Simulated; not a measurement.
# Ligand exchange: C2H11NSi3 + C3H8OSn → C2H10OSi3 + C3H9NSn

Gas-phase species: C2H11NSi3 `C=C[Si](N)([SiH3])[SiH3]`, singlet; C3H8OSn `C[CH](C)[Sn][OH]`, singlet; C2H10OSi3 `C=C[Si](O)([SiH3])[SiH3]`, singlet; C3H9NSn `C[CH](C)[Sn][NH2]`, singlet. The partners trade NH2 for OH: Si–NH2 and Sn–OH bonds give way to Si–OH and Sn–NH2.

Shapes, held fixed at every level: PBE0-D4/def2-TZVP. Flexible molecules stand in one conformer, not always the lowest. Programs: an electronic-structure code. Electronic energies: no zero-point or thermal term.

```
               level                   kind  ΔE (kJ/mol)  less CCSD(T)/def2-TZVPP
         HF/def2-SVP           Hartree–Fock        -18.2                     +2.5
   PBE-D4/def2-TZVPP                    GGA        -14.0                     +6.7
r2SCAN-D4/def2-TZVPP               meta-GGA        -17.9                     +2.8
 BHLYP-D4/def2-TZVPP          global hybrid        -19.2                     +1.5
  PBE0-D4/def2-TZVPP          global hybrid        -16.1                     +4.6
   B2PLYP/def2-TZVPP          double hybrid        -18.5                     +2.2
       CCSD/def2-SVP  coupled cluster or CI        -17.8                     +2.9
  CCSD(T)/def2-TZVPP  coupled cluster or CI        -20.7                      0.0
```

The highest level, CCSD(T)/def2-TZVPP, gives ΔE = -20.7 kJ/mol; the levels span -20.7 to -14.0. The column of differences is taken from that level and isn't an error. No measured value is set beside it here. For atoms past krypton def2 sets carry core potentials with scalar relativity. Outer-core shells of Sn are correlated, in sets that cover them unevenly.

Time and hardware: 31 timed runs behind this (inputs of 13 to 17 atoms) took 1.8 s to 24 min of wall time each (median 4.3 s), on 2 to 8 threads of Arm Neoverse V1 or Arm Neoverse V2 (where recorded), plus one NVIDIA H100 GPU for 15 of the runs. Some hosts and some GPUs were shared, and the program was a development build.
